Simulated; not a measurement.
Neutral americium: order these configurations by energy. Method: scalar-relativistic Kohn-Sham, PBEsol, spin-polarised, spherical densities, finite nucleus; Fermi nuclear charge, rms radius of each element as measured or else 0.836 A^(1/3) + 0.57 fm; computed with a radial shooting solver on a logarithmic mesh with Libxc functionals. Open shells are filled with parallel spins first. [Rn] 5f6 6d1 7s2; [Rn] 5f6 7s2 7p1; [Rn] 5f7 6d1 7s1; [Rn] 5f7 7s1 7p1; [Rn] 5f7 7s2.

Answer. From the lowest, in eV above it: [Rn] 5f7 7s2 0.000; [Rn] 5f7 6d1 7s1 1.624; [Rn] 5f7 7s1 7p1 2.225; [Rn] 5f6 6d1 7s2 3.456; [Rn] 5f6 7s2 7p1 5.180.

Timing: 5 timed runs behind this took 0.46 to 5.6 s of wall time each (median 0.46 s), on one thread (processor not recorded).
